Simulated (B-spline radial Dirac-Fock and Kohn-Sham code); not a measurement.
**How the binding energies of Th⁶²⁺ add up**

System: Th⁶²⁺, [Ar] 3d10; nuclear rms radius 5.7848 fm (A = 232).

Input file task.json (cfg lists n, l and occupation; rrms is the nuclear radius in fm):

```json
{"items": [{
  "Z": 90,
  "q": 62,
  "cfg": [[1, 0, 2], [2, 0, 2], [2, 1, 6], [3, 0, 2], [3, 1, 6], [3, 2, 10]],
  "A": 232,
  "rrms": 5.7848,
  "do": ["binding"]
}]}
```

Launch: `python xray_run.py task.json out`

Level of theory: Dirac-Fock ΔSCF + Breit + QED; a B-spline atomic structure program. The model has no electron correlation. Energies are counted from the vacuum level.

All terms are in eV, carry their sign (relaxation lowers the binding energy) and add up to the binding energy; ⟨r⟩ is the mean radius of the orbital in the initial state.

```
subshell  −ε (Koopmans)  relaxation    Breit  self-energy  vacuum polarisation  binding energy  ⟨r⟩ (bohr)
       K       114347.0      -56.91  -441.37      -312.87                75.63        113611.5       0.014
      L1        24448.2      -20.14   -55.44       -50.84                11.78         24333.5       0.058
      L2        23691.6      -24.88   -91.18        -4.19                 1.31         23572.6       0.047
      L3        20233.0      -20.14   -49.97        -4.88                -0.31         20157.6       0.057
      M1         8833.6       -3.08   -12.58       -12.60                 2.88          8808.2       0.149
      M2         8501.9       -3.84   -20.35        -1.51                 0.38          8476.6       0.140
      M3         7661.7       -2.84   -10.86        -1.51                -0.08          7646.4       0.156
      M4         7156.8       -4.30    -9.74         0.56                -0.09          7143.3       0.134
      M5         6982.8       -3.81    -6.78         0.12                -0.08          6972.3       0.139
```

For the deepest level, K (1s), the Breit terms make up -0.388 % of the binding energy, QED -0.209 % and orbital relaxation -0.050 %.

Going to the tabulated ground configuration of the next ion removes an electron from M5 (3d5/2), computed at 6972.3 eV. NIST lists 6972 ± 15 eV as the ionisation energy of this species (theoretical), -0.27 eV from the computed value, within the stated uncertainty.
